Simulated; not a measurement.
Saddle point of CH₅ClFGa, singlet (CH₃ClFGa ([CH3][Ga]([F])[Cl]) + H₂ → CH₄ClGa ([CH3][GaH][Cl]) + HF; bonds formed: Ga1–H6, F2–H5; bonds broken: Ga1–F2, H5–H6), PBE0-D4/def2-TZVP structure:

```json
{"atom": "Ga1", "x (Å)": "-0.4645", "y (Å)": "0.2424", "z (Å)": "-0.3330"}
{"atom": "F2", "x (Å)": "0.2092", "y (Å)": "2.0826", "z (Å)": "0.0647"}
{"atom": "C3", "x (Å)": "0.3410", "y (Å)": "-1.1239", "z (Å)": "0.7856"}
{"atom": "Cl4", "x (Å)": "-2.5320", "y (Å)": "0.3984", "z (Å)": "-0.8543"}
{"atom": "H5", "x (Å)": "0.5046", "y (Å)": "1.6646", "z (Å)": "-0.9962"}
{"atom": "H6", "x (Å)": "0.4753", "y (Å)": "0.8908", "z (Å)": "-1.6826"}
{"atom": "H7", "x (Å)": "1.4178", "y (Å)": "-0.9695", "z (Å)": "0.8566"}
{"atom": "H8", "x (Å)": "-0.0946", "y (Å)": "-1.0713", "z (Å)": "1.7849"}
{"atom": "H9", "x (Å)": "0.1430", "y (Å)": "-2.1142", "z (Å)": "0.3741"}
```

Energies are electronic, without zero-point energy. Barriers and step energies count from the start structure reached by relaxing down the imaginary mode; all methods use the PBE0-D4 structures, on which another method's saddle can fall below an end. Basis: def2-TZVPP, with def2-QZVPP for the basis limit; cores frozen in the correlated methods. Filled d shells of the heavier atoms are correlated. The def2 sets are not built for correlating such inner shells, so the correlated values are less sure here. B3LYP uses VWN-RPA correlation. Extrapolation: Hartree–Fock as exp(−7.88 √X), correlation as X^−2.97.

```
      method  barrier (kcal/mol)  step energy (kcal/mol)
       SPW92               13.60                    2.25
      PBE-D4               21.09                    7.92
     BLYP-D4               25.09                   10.60
   r2SCAN-D4               23.23                    9.44
      B97M-V               24.71                    8.26
     PBE0-D4               23.24                    7.57
    B3LYP-D4               26.18                    9.89
  r2SCAN0-D4               24.75                    8.75
    BHLYP-D4               28.85                    9.83
CAM-B3LYP-D4               25.76                    9.12
     wB97X-V               26.43                    9.61
     wB97M-V                   ?                    8.32
      B2PLYP               26.97                   10.50
    PBE-QIDH                   ?                    8.60
  RPA on PBE               26.54                    9.55
          HF               36.90                   12.92
         MP2                   ?                   10.19
        CCSD               28.43                    9.58
     CCSD(T)               26.98                    9.46
```

Question: Fill in the withheld barriers. (Judge from chemistry; the value comes from the calculation.)

Answer: Computed: MP2 26.93; PBE-QIDH 25.50; wB97M-V 25.96 kcal/mol. Each is the energy of the saddle less that of the start structure, by the same method.

For comparison, the barrier by CCSD(T) at an estimated basis limit (MP2 extrapolated from triple and quadruple zeta, plus CCSD(T) − MP2 in triple zeta) is 27.45 kcal/mol.

T1 diagnostic: at most 0.013.

Labels in which every atom is bracketed show which atoms are joined, not bond orders.

For scale, one of the runs: CCSD(T)/def2-TZVPP, 222 basis functions, launched by `dft run in.yaml --threads 4 --pin off --events-out ev --progress --plain --max-ram 9574MiB`. Hardware: 4 CPU threads of an Arm Neoverse V2, shared host. Wall time 100 s; peak host memory 3.5 GiB.
